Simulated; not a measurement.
All-electron atom: Md+ in [Rn] 5f13 7d1 (not the ground configuration). Method: Dirac Kohn-Sham, PBE, spin-unpolarised, spherical densities, finite nucleus; open shells fill j = l - 1/2 first; Fermi nuclear charge, rms radius 5.89 fm (estimated from 0.836 A^(1/3) + 0.57 fm); computed with a radial shooting solver on a logarithmic mesh with Libxc functionals.

Unscreened Slater integrals over Kohn-Sham orbitals (hartree). Large and small components are both included. Empty in this configuration: 7d5/2.

\begin{tabular}{lr}
integral & value \\ \hline
F0(7d3/2,7d3/2) & 0.11715 \\
F2(7d3/2,7d3/2) & 0.064514 \\
F0(7d3/2,5f7/2) & 0.15949 \\
F2(7d3/2,5f7/2) & 0.016840 \\
G3(7d3/2,5f7/2) & 0.0058062 \\
G5(7d3/2,5f7/2) & 0.0044486 \\
F0(7d3/2,5f5/2) & 0.15974 \\
F2(7d3/2,5f5/2) & 0.016218 \\
G1(7d3/2,5f5/2) & 0.0067546 \\
G3(7d3/2,5f5/2) & 0.0054268 \\
F0(7d3/2,6p3/2) & 0.15624 \\
F2(7d3/2,6p3/2) & 0.025276 \\
G1(7d3/2,6p3/2) & 0.019724 \\
G3(7d3/2,6p3/2) & 0.012889 \\
F0(7d3/2,7d5/2) & 0.11580 \\
F2(7d3/2,7d5/2) & 0.063441 \\
G2(7d3/2,7d5/2) & 0.063244 \\
G4(7d3/2,7d5/2) & 0.043655 \\
F0(5f7/2,5f7/2) & 0.83229 \\
F2(5f7/2,5f7/2) & 0.40570 \\
F4(5f7/2,5f7/2) & 0.26308 \\
F6(5f7/2,5f7/2) & 0.19261 \\
F0(5f7/2,5f5/2) & 0.84752 \\
F2(5f7/2,5f5/2) & 0.41394 \\
F4(5f7/2,5f5/2) & 0.26874 \\
G2(5f7/2,5f5/2) & 0.41319 \\
G4(5f7/2,5f5/2) & 0.26835 \\
G6(5f7/2,5f5/2) & 0.19661 \\
F0(5f7/2,6p3/2) & 0.62527 \\
F2(5f7/2,6p3/2) & 0.26100 \\
G2(5f7/2,6p3/2) & 0.16349 \\
G4(5f7/2,6p3/2) & 0.12037 \\
F0(5f7/2,7d5/2) & 0.15767 \\
F2(5f7/2,7d5/2) & 0.016914 \\
F4(5f7/2,7d5/2) & 0.0075233 \\
G1(5f7/2,7d5/2) & 0.0071726 \\
G3(5f7/2,7d5/2) & 0.0057469 \\
G5(5f7/2,7d5/2) & 0.0044108 \\
F0(5f5/2,5f5/2) & 0.86348 \\
F2(5f5/2,5f5/2) & 0.42304 \\
F4(5f5/2,5f5/2) & 0.27509 \\
F0(5f5/2,6p3/2) & 0.63126 \\
F2(5f5/2,6p3/2) & 0.25793 \\
G2(5f5/2,6p3/2) & 0.15471 \\
G4(5f5/2,6p3/2) & 0.11497 \\
F0(5f5/2,7d5/2) & 0.15792 \\
F2(5f5/2,7d5/2) & 0.016277 \\
F4(5f5/2,7d5/2) & 0.0071672 \\
G1(5f5/2,7d5/2) & 0.0065697 \\
G3(5f5/2,7d5/2) & 0.0053330 \\
G5(5f5/2,7d5/2) & 0.0041140 \\
F0(6p3/2,6p3/2) & 0.54392 \\
F2(6p3/2,6p3/2) & 0.29604 \\
F0(6p3/2,7d5/2) & 0.15451 \\
F2(6p3/2,7d5/2) & 0.025769 \\
G1(6p3/2,7d5/2) & 0.020918 \\
G3(6p3/2,7d5/2) & 0.013561 \\
F0(7d5/2,7d5/2) & 0.11454 \\
F2(7d5/2,7d5/2) & 0.062588 \\
F4(7d5/2,7d5/2) & 0.043208 \\
\end{tabular}

Run time: the run behind this took 0.25 s of wall time on one thread (processor not recorded).
